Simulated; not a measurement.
Mo(CH)F3 (CHF3Mo), relaxed as a singlet with RKS PBE-D4/def2-SVP, starting from the GFN2-xTB geometry. Force threshold 0.02 eV/Å.

In the def2 sets Mo takes a core potential; there is no spin–orbit coupling. The restricted singlet is unstable towards broken spin symmetry at other levels; at PBE-D4/def2-SVP this wasn't settled.

Start:

```xyz
6

Mo    0.506   -0.092    0.166
C    -1.194    0.218   -0.388
H    -2.196    0.389   -0.719
F     0.976   -1.694   -0.556
F     0.423   -0.118    1.986
F     1.485    1.297   -0.489
```

(1) Estimate the energy that the relaxation releases and the steps that it takes.

(2) Does the start keep its bonding and symmetry?

(3) Predict the relaxed structure.

Answers

(1) 5.6 kcal/mol, in 3 steps; 3.3 s on 4 threads of Arm Neoverse V2 on a shared host. No frequencies were taken in this run, so the end may be a saddle point.

(2) By distances, no bond broke or formed. The bond that changes most is Mo1–C2, from 1.81 to 1.72 Å (atoms count from 1). Point group C3v at the start, C3v at the end, both within 0.05 Å.

(3) 
```csv
atom,x (Å),y (Å),z (Å)
Mo1,0.497,-0.088,0.163
C2,-1.118,0.201,-0.364
H3,-2.150,0.381,-0.703
F4,0.935,-1.729,-0.591
F5,0.373,-0.109,2.017
F6,1.462,1.345,-0.521
```
Bond lengths: 3 × F–Mo 1.86 Å; 1 × C–Mo 1.72 Å; 1 × C–H 1.10 Å.
